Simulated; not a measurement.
Mo3+, 39 electrons, occupied as [Ar] 3d10 4p6 4d3 5d2 (not the ground configuration). Method: Dirac Kohn-Sham, HCTH/407, spin-unpolarised, spherical densities, finite nucleus; open shells are shared between the two j in proportion to 2j + 1; Fermi nuclear charge, rms radius 4.4091 fm; computed with a radial shooting solver on a logarithmic mesh with Libxc functionals.

X-ray form factor f0, the Fourier transform of the density (f0(0) = 39):

sin(theta)/lambda (1/angstrom),f0 (electrons)
0.05,38.140
0.1,36.176
0.15,34.056
0.2,32.087
0.25,30.170
0.3,28.260
0.4,24.724
0.5,21.891
0.6,19.663
0.8,16.070
1,12.982
1.25,9.907
1.5,7.850
2,5.827

The run behind this took 0.23 s on one thread of Arm Neoverse N1. The host was shared, so the time is rough.
